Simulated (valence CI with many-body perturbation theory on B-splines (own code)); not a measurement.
Values are calculated unless marked as measured or tabulated.
**Hyperfine factors and g values of Bh XXV**

Level of theory: valence CI with perturbative core correlation (CI+MBPT): five valence electrons over a frozen Dirac-Fock core [Xe] 4f14 5d10, a basis of 7 s, 7 p, 7 d, 7 f, 4 g, 2 h functions for each j, with the one-electron correlation potential Σ1 (screened to all orders), the two-electron term Σ2, the three-electron term Σ3, Breit, model QED; selected single and double excitations, second order for the rest, scaled by the run's own slope (own B-spline code, finite nucleus).

No measured spectrum was set against this ion. As an estimate, terms of the open shell hold to a few per cent of their energy, and close levels can change places; configurations with another count of f electrons can be misplaced by thousands of cm⁻¹. Core correlation moves these levels by up to 14000 cm⁻¹, and in measured spectra 5 to 20 % of such shifts remained as error; rates that hang on mixing are uncertain with them. Among the levels kept, up to 340 cm⁻¹ of a level comes from second order outside the variational space, and about a tenth of that is noise between levels of different J, which matters for small intervals. The start configuration was taken from a lighter ion of the sequence.

A/g_I is the dipole constant over the nuclear g factor μ/I (μ in nuclear magnetons, uniformly magnetised nucleus), B/Q the quadrupole constant per barn. Both hold the static response of the core; the bare values leave it out. Large factors of s and p1/2 electrons are usually good to 5 to 10 %; those of open d and f shells near neutrality can be off by tens of per cent, and small factors of p3/2, d and f electrons come from cancelling terms and can be off by a factor of two or in sign, in half-filled shells by more. B is blank for J = 1/2, where it vanishes, and for nearly pure S terms. Energies count from the lowest level.

Levels are named by their leading jj configuration (3d3/2^4 stands for four electrons in 3d with j = 3/2), which in mixed levels can hold well under half, so a name can repeat and another be missing. Letters in brackets count levels of one name in rising energy.

| Level | E (cm⁻¹) | g | A/g_I (MHz) | A/g_I bare | B/Q (MHz/b) | B/Q bare |
| --- | --- | --- | --- | --- | --- | --- |
| (5f5/2^3 6s^2) J=9/2 | 0.0 | 0.801 | 3300 | 3410 | 850 | 718 |
| (5f5/2^3 6s^2) J=3/2 | 22488 | 0.779 | 3050 | 3080 | -432 | -379 |
| (5f5/2^3 6s^2) J=5/2 | 37055 | 0.783 | 3390 | 3350 | 716 | 574 |
| (5f5/2^2 5f7/2 6s^2) J=11/2 [a] | 40252 | 0.977 | 2730 | 3130 | 2030 | 1440 |
| (5f5/2^2 5f7/2 6s^2) J=9/2 [a] | 53787 | 1.005 | 2700 | 3320 | -1940 | -1530 |
| (5f5/2^2 5f7/2 6s^2) J=13/2 | 60269 | 1.027 | 2610 | 3250 | 5550 | 3980 |
| (5f5/2^2 5f7/2 6s^2) J=5/2 [a] | 60884 | 0.982 | 2680 | 2970 | -3840 | -2940 |
| (5f5/2^4 6s) J=7/2 | 60929 | 0.558 | -129000 | -124000 | -3310 | -2450 |
| (5f5/2^2 5f7/2 6s^2) J=3/2 [a] | 61124 | 1.324 | 1610 | 2800 | -1800 | -1500 |
| (5f5/2^2 5f7/2 6s^2) J=7/2 [a] | 63236 | 1.001 | 2720 | 3290 | -4310 | -3290 |
| (5f5/2^2 5f7/2 6s^2) J=7/2 [b] | 71830 | 1.068 | 2430 | 2870 | 2250 | 1540 |
| (5f5/2^2 5f7/2 6s^2) J=15/2 | 72450 | 1.049 | 2520 | 3290 | 9720 | 6970 |
| (5f5/2^4 6s) J=9/2 | 72851 | 0.909 | 95200 | 90300 | -3580 | -2700 |
| (5f5/2^2 5f7/2 6s^2) J=1/2 | 80091 | 0.257 | 5530 | 6080 |  |  |
| (5f5/2^2 5f7/2 6s^2) J=5/2 [b] | 80121 | 1.122 | 2390 | 3280 | 3830 | 2940 |
| (5f5/2^2 5f7/2 6s^2) J=3/2 [b] | 80174 | 1.061 | 2600 | 3420 | 1190 | 1030 |
| (5f5/2^2 5f7/2 6s^2) J=11/2 [b] | 81271 | 1.054 | 2460 | 3080 | 3810 | 2540 |
| (5f5/2^4 6s) J=3/2 | 84143 | 0.581 | -215000 | -204000 | 2710 | 2110 |
| (5f5/2^2 5f7/2 6s^2) J=9/2 [b] | 86915 | 1.111 | 2310 | 3030 | 3740 | 2560 |
| (5f5/2^4 6s) J=5/2 | 88173 | 1.178 | 215000 | 206000 | 3380 | 2600 |
| (5f5/2 5f7/2^2 6s^2) J=13/2 [a] | 92801 | 1.027 | 2590 | 2890 | 5160 | 3830 |
| (5f5/2^3 5f7/2 6s) J=11/2 [a] | 99085 | 1.039 | 63400 | 60700 | -2140 | -1720 |
| (5f5/2^3 5f7/2 6s) J=9/2 [a] | 103740 | 0.949 | -12600 | -11400 | -3050 | -2350 |
| (5f5/2 5f7/2^2 6s^2) J=9/2 [a] | 103800 | 1.074 | 2480 | 3140 | -2810 | -2050 |
| (5f5/2 5f7/2^2 6s^2) J=7/2 | 106450 | 1.068 | 2410 | 2750 | -3490 | -2620 |
| (5f5/2 5f7/2^2 6s^2) J=15/2 | 106520 | 1.075 | 2420 | 2960 | 8200 | 5910 |
| (5f5/2^3 5f7/2 6s) J=1/2 | 107640 | -0.437 | -392000 | -375000 |  |  |
| (5f5/2 5f7/2^2 6s^2) J=11/2 [a] | 108590 | 1.083 | 2360 | 2770 | 1380 | 851 |
| (5f5/2 5f7/2^2 6s^2) J=3/2 [a] | 110220 | 1.259 | 1800 | 2210 | -749 | -468 |
| (5f5/2^3 5f7/2 6s) J=7/2 [a] | 111190 | 0.971 | -47300 | -44000 | -4060 | -3040 |
| (5f5/2^3 5f7/2 6s) J=3/2 [a] | 112850 | 0.723 | -756 | -1150 | -2700 | -1930 |
| (5f5/2^3 5f7/2 6s) J=13/2 [a] | 112940 | 1.073 | 42500 | 41200 | 217 | -80.8 |
| (5f5/2^3 5f7/2 6s) J=5/2 [a] | 115710 | 0.904 | -24900 | -23200 | -3230 | -2290 |
| (5f5/2^2 5f7/2 6s^2) J=7/2 [c] | 117710 | 1.311 | 1690 | 2980 | 7480 | 5370 |
| (5f5/2 5f7/2^2 6s^2) J=5/2 | 117740 | 1.181 | 2230 | 2900 | -4390 | -3310 |
| (5f5/2 5f7/2^2 6s^2) J=9/2 [b] | 119610 | 1.065 | 2450 | 2700 | 3380 | 2490 |
| (5f5/2^3 5f7/2 6s) J=15/2 [a] | 119820 | 1.078 | 41900 | 40700 | 3040 | 1910 |
| (5f5/2^3 5f7/2 6s) J=7/2 [b] | 120010 | 1.279 | 138000 | 132000 | 4820 | 3480 |
| (5f5/2^3 5f7/2 6s) J=9/2 [b] | 120370 | 1.008 | 74500 | 71200 | -3910 | -2890 |
| (5f5/2^3 5f7/2 6s) J=5/2 [b] | 122040 | 1.533 | 154000 | 149000 | -56.7 | -328 |

Time and hardware: the run behind this took 24 min of wall time on one thread of Intel Xeon at 2.3 GHz. The host was shared, so the time is rough.
